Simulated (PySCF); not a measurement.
Computed with B3LYP-D3(BJ)/def2-TZVP // PBE0-D4/def2-SVP in PySCF. Gas-phase values, no solvent. One relaxed conformer stands for a flexible species; it need not be the lowest. B3LYP has the VWN-RPA correlation part, as in Gaussian. Excitations are Tamm–Dancoff values on a coarser integration grid. The basis has no diffuse functions, so Rydberg states are missing or too high.

Reference species (SMILES): `COc1ccc2cccc-2cc1` (C–O–C–C torsion 0°) (neutral, multiplicity 1).

| Property | Value |
|---|---|
| LUMO | -1.88 eV |
| T1 excitation (TDA) | 2.24 eV |
| S1 oscillator strength | 0.005 |
| brightest of the four lowest singlets (TDA) | 5.40 eV |

Changed species: `COc1cc2cccccc-2c1` (C–O–C–C torsion 0°).

Predict the effect on the LUMO, T1 excitation (TDA), S1 oscillator strength and brightest of the four lowest singlets (TDA).

the LUMO falls by 0.05 eV, to -1.93 eV; the T1 excitation (TDA) rises by 0.03 eV, to 2.27 eV; the S1 oscillator strength stays essentially unchanged; the brightest of the four lowest singlets (TDA) goes up by 0.06 eV, to 5.46 eV.
